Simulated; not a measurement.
C$_{5}$H$_{5}$Ga, singlet, geometry from GFN2-xTB (such geometries of metal compounds can be far from the true shape); PBE0/STO-3G.

The program was given this input:
Input:
```yaml
crystal:
  periodic: [false, false, false]
  atoms:
    - {symbol: Ga, position_ang: [0.82046811, 0.07834816, -0.84393474]}
    - {symbol: C, position_ang: [-0.22664510, -1.09131291, 1.11797043]}
    - {symbol: C, position_ang: [-1.23694331, -0.96981387, 0.14704436]}
    - {symbol: C, position_ang: [-1.52780411, 0.39740014, -0.00880099]}
    - {symbol: C, position_ang: [-0.69726776, 1.12088583, 0.86580735]}
    - {symbol: C, position_ang: [0.10689274, 0.20081057, 1.56219039]}
    - {symbol: H, position_ang: [0.14049946, -2.01641121, 1.53457804]}
    - {symbol: H, position_ang: [-1.77666302, -1.78585216, -0.30787105]}
    - {symbol: H, position_ang: [-2.32860640, 0.80860100, -0.60360638]}
    - {symbol: H, position_ang: [-0.75256370, 2.18150219, 1.05606823]}
    - {symbol: H, position_ang: [0.77342765, 0.43554862, 2.37753887]}
basis:
  gaussian:
    orbitals: STO-3G
hamiltonian:
  xc: pbe0
```

Question: Write the output that the program gives for this input, abridged.

Answer: 
```
Functional definition: PBE0
602 factors; integrals over basis functions are off by at most 4.9e-5 eV
mean field evaluation 1: about -55830.1678 eV, gradient 1.1e2 eV
mean field evaluation 2: about -56747.7294 eV, gradient 1.3e2 eV
mean field evaluation 4: about -56933.8713 eV, gradient 5.8e1 eV
mean field evaluation 8: about -56933.8141 eV, gradient 5.8e1 eV
mean field evaluation 16: about -56950.6545 eV, gradient 1.5e-3 eV
mean field evaluation 32: about -55830.1678 eV, gradient 1.1e2 eV
mean field evaluation 64: about -56950.6621 eV, gradient 7.5e-3 eV
mean field evaluation 96: about -56948.2130 eV, gradient 1.7e1 eV
mean field evaluation 128: about -56950.5855 eV, gradient 7.8e-1 eV
mean field -56950.66214066 eV, -2092.8982311239 hartree, gradient 8.0e-6 eV, S^2 0.000000; 13 other end points of the search recorded, 0 dependent functions left out
reference -56950.66216057 eV, -2092.8982318555 hartree; 33, 33 occupied and 15, 15 virtual orbitals, 602 factors
Total energy: -56950.66216057 eV, -2092.8982318555 hartree
```
